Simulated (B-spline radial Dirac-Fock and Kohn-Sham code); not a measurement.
# Form factor and incoherent scattering function of Os⁺

System: osmium as Os⁺, [Xe] 4f14 5d6 6s1, inside a Watson sphere of charge -1 and radius 1.6 Å (a model of the Madelung potential; inside it an electron's potential energy is raised by 9.0 eV).

Level of theory: relativistic Hartree-Fock (Dirac-Fock) wave functions, averaged over the configuration; a radial B-spline solver. f₀ is the Fourier transform of the spherical electron density, S the Waller-Hartree incoherent function, and s = sin θ/λ. The electron scattering factor follows from the Mott-Bethe formula f_e = 0.023934 Å⁻¹·(Z − f₀)/s².

```csv
s (Å⁻¹),f₀,S,f_e (Å)
0,75.000,0.000,–
0.05,74.010,1.230,19.054
0.1,71.439,3.821,10.917
0.15,68.032,6.521,8.476
0.2,64.332,9.089,6.982
0.25,60.624,11.550,5.888
0.3,57.056,13.914,5.038
0.35,53.699,16.191,4.357
0.4,50.582,18.384,3.802
0.45,47.704,20.484,3.344
0.5,45.052,22.474,2.963
0.6,40.333,26.061,2.371
0.7,36.248,29.134,1.942
0.8,32.662,31.813,1.621
0.9,29.501,34.232,1.374
1,26.735,36.467,1.179
1.1,24.344,38.557,1.022
1.2,22.311,40.520,0.892
1.4,19.190,44.132,0.694
1.6,17.036,47.378,0.551
1.8,15.482,50.253,0.447
2,14.238,52.734,0.370
2.5,11.542,57.404,0.247
3,9.141,60.587,0.178
3.5,7.288,62.953,0.134
4,6.058,64.817,0.105
5,4.785,67.560,0.068
6,4.038,69.445,0.048
```

f₀ starts at the number of electrons, 75, and has fallen to half at s ≈ 0.67 Å⁻¹. The sum of ⟨r²⟩ over the electrons is 55.99 bohr². For an ion f_e diverges as s goes to zero, because of the net charge.

Values without a named source are computed, but for edge energies of neutral atoms, which are taken from tables.
